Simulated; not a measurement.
Born–Oppenheimer molecular dynamics of BH$_{7}$OSi$_{3}$ (12 atoms, charge 0, multiplicity 1). It starts at the highest image of a converged band. Of that band: Neighbouring images differ by up to 2.0 eV, so the band resolves the path poorly. A vibrational analysis at the climbing image gives one clearly imaginary mode, 996i cm⁻¹: a first-order saddle point.

The calculation used an electronic-structure code, RKS PBE-D4/STO-3G.

```yaml
ensemble: NVE (velocity Verlet)
time_step: 0.5 fs
steps_asked: 200
starting_velocities_drawn_for: 300 K
seed: 9607
```

First frame:

```xyz
12
Properties=species:S:1:pos:R:3
O -0.052 1.068 2.905
Si 0.428 0.078 1.322
B -0.556 -1.486 1.018
Si -0.792 -0.530 -0.587
Si 0.760 -0.068 -2.151
H -0.660 1.808 2.490
H 1.066 1.303 2.080
H -1.359 -2.056 1.658
H -2.130 -0.294 -1.137
H 2.103 -0.321 -1.652
H 0.567 -0.883 -3.344
H 0.703 1.326 -2.570
```

(1) How far do the bonds stretch over the last three quarters of this one trajectory? (Pairs bonded in most of those frames.)

Answers

(1) 
```tsv
bond	mean (Å)	spread (Å)	shortest	longest
O1–Si2	1.751	0.045	1.66	1.82
O1–H6	1.042	0.007	1.03	1.06
Si2–B3	1.908	0.114	1.73	2.09
Si2–Si4	2.440	0.063	2.31	2.55
Si2–H7	1.521	0.085	1.35	1.74
B3–Si4	1.893	0.026	1.85	1.93
B3–H8	1.194	0.025	1.14	1.25
Si4–Si5	2.259	0.055	2.16	2.34
Si4–H9	1.472	0.013	1.45	1.50
Si5–H10	1.461	0.034	1.41	1.51
Si5–H11	1.459	0.014	1.44	1.48
Si5–H12	1.459	0.004	1.45	1.47
```

Mean temperature of the second half: 1081 K. The conserved energy stayed within 0.26 meV per atom of its start (net change -0.014 meV per atom), so the integration is sound. The system heated up, since it started high on the potential surface and ran downhill. A run of 0.1 ps of so small a system gives no equilibrium averages. The orbitals stay closed-shell, which can raise the energy where a bond breaks towards radicals; this wasn't checked here. Limits of this set-up: minimal basis.

The run took 9.3 min on 1 thread of Arm Neoverse V1, with other jobs on the host, peak memory 0.1 GiB.
